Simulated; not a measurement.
`N#[C][SnH]([Cl])[Cl]` + H• → `N#[C][Sn]([Cl])[Cl]`• + H₂  (hydrogen abstraction from the Sn–H bond)

Program: an electronic-structure code. Geometries: PBE0-D4/def2-TZVP. ΔE: electronic, gas phase. CBS: MP2 limit from def2 TZ/QZ plus the TZ coupled-cluster correction, frozen cores. This one scheme is used for every species, atoms too. Functionals use def2-TZVPP. No spin–orbit coupling; open shells (•) take unrestricted orbitals. def2 core potentials past Kr. For Sn outer-core shells are correlated without core-valence functions, so the limit isn't a true one: a few kJ/mol of doubt a bond, and 10 to 20 or more in all where bonds break to atoms.

CCSD(T)/CBS gives -31.5 kcal/mol.

Question: Another level gave -30.3 kcal/mol. Which?
A. MP2/def2-TZVPP
B. ωB97M-V/def2-TZVPP
C. SCS-MP2/def2-TZVPP
D. B2PLYP/def2-TZVPP

Answer: C. SCS-MP2/def2-TZVPP -30.3, B2PLYP -34.9, ωB97M-V -33.0, MP2/def2-TZVPP -28.8 kcal/mol.

Largest T1 diagnostic among the species: 0.016.

In def2-TZVPP, CCSD(T) changes the Hartree–Fock value by −6.7 kcal/mol (the triples alone add −0.1 kcal/mol) and MP2 changes it by −3.9 kcal/mol. Leaving LDA and LC-ωPBE aside and taking each functional with its dispersion term where it has one, the values, not all of them listed here, spread over 11.5 kcal/mol, from BLYP-D4 to PBE-QIDH. LDA lies +1.6 kcal/mol from PBE without D4. At CCSD(T), def2-SVP lies +1.9 kcal/mol from the extrapolated value and def2-TZVPP −0.1 kcal/mol.

CCSD(T)/CBS has its own doubt, a few kJ/mol and more with outer-core shells, so smaller differences from it don't rank the levels.

Wall-clock times of runs on species here (2 to 6 atoms): BLYP-D4/def2-TZVPP single point (3 runs), 0.1 to 15 s each; CCSD(T)/def2-SVP single point (3 runs), 0.1 to 59 s each; wB97M-V/def2-TZVPP single point (3 runs), 0.15 to 59 s each; CCSD(T)/def2-TZVPP single point (3 runs), 0.1 s to 25 min each. They ran on 2 to 4 threads of Arm Neoverse V1 (where recorded). Some hosts were shared, and the program was a development build.
